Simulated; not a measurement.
Q: Coulomb parameter of the 5f shell of the uranium ion U3+ in the model configuration [Rn] 5f2 7s1, as a second difference U = [E(n + 0.5) + E(n - 0.5) - 2 E(n)] / (0.5)^2 with all orbitals relaxed. "Bare": the charge of the atom changes with n. "Screened": the 7s shell takes up the change at fixed total charge, which measures U(5f,5f) + U(7s,7s) - 2 U(5f,7s). Calculated with a radial shooting solver on a logarithmic mesh with Libxc functionals: scalar-relativistic Kohn-Sham, LDA (Slater exchange, Perdew-Wang correlation), spin-unpolarised, spherical densities, point nucleus. Estimate both.

A: U(bare) = 14.024 eV, U(screened by 7s) = 3.748 eV, against the Slater integral F0(5f,5f) = 18.439 eV with frozen orbitals.

Run times: 5 timed runs behind this needed 0.18 to 0.19 s of wall time each (median 0.19 s), on one thread (processor not recorded).
